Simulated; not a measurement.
Reactions of CH5BClNSi, SMILES `Cl[SiH2]B1CN1`.

Calculated with an electronic-structure code (gas phase, PBE0-D4/def2-TZVP geometries, no zero-point term in ΔE). CCSD(T)/CBS is the MP2 limit (def2-TZVPP, def2-QZVPP) plus CCSD(T) − MP2 in def2-TZVPP, frozen cores. This one scheme is used for every species, atoms too. No spin–orbit coupling; open shells (•) take unrestricted orbitals. Spin–orbit coupling would lower the free atoms: a little for B, C, Cl, Si. For Br outer-core shells are correlated without core-valence functions, so the limit isn't a true one: a few kJ/mol of doubt a bond, and 10 to 20 or more in all where bonds break to atoms. Scalar relativity is left out up to krypton. One conformer a species, not always the lowest.

Q: Order these by ΔE at CCSD(T)/CBS, lowest first. (Estimate.)
A. `Cl[SiH2]B1CN1` + H₂ → `B1CN1` + `[SiH3]Cl`
B. `Cl[SiH2]B1CN1` + H–F → `FB1CN1` + `[SiH3]Cl`
C. `Cl[SiH2]B1CN1` + `BBr` → `B1CN1` + `Cl[SiH2]BBr`
D. `Cl[SiH2]B1CN1` → B• + C• + Cl• + 5 H• + N• + Si•
E. `Cl[SiH2]B1CN1` + `NC[SiH3]` → `[SiH3]CN[SiH2]Cl` + `B1CN1`
F. `Cl[SiH2]B1CN1` + H–F → `F[SiH2]Cl` + `B1CN1`
G. `Cl[SiH2]B1CN1` + H₂O → `OB1CN1` + `[SiH3]Cl`

A: F (-1.45 eV), B (-1.09 eV), G (-0.99 eV), E (-0.73 eV), A (-0.22 eV), C (+0.13 eV), D (+36.72 eV).

Largest T1 diagnostic: 0.014, for B•.

Wall times of runs on species here (2 to 13 atoms): PBE0-D4/def2-TZVPP single point (13 runs), 0.05 to 5.5 s each; PBE0-D4/def2-TZVP vibrational analysis (12 runs), 0.15 s to 2.3 min each. They ran on 2 to 4 threads of various AMD EPYC, Arm Neoverse and Intel Xeon processors (where recorded). Some hosts were shared, so the times are rough. The program was a development build.
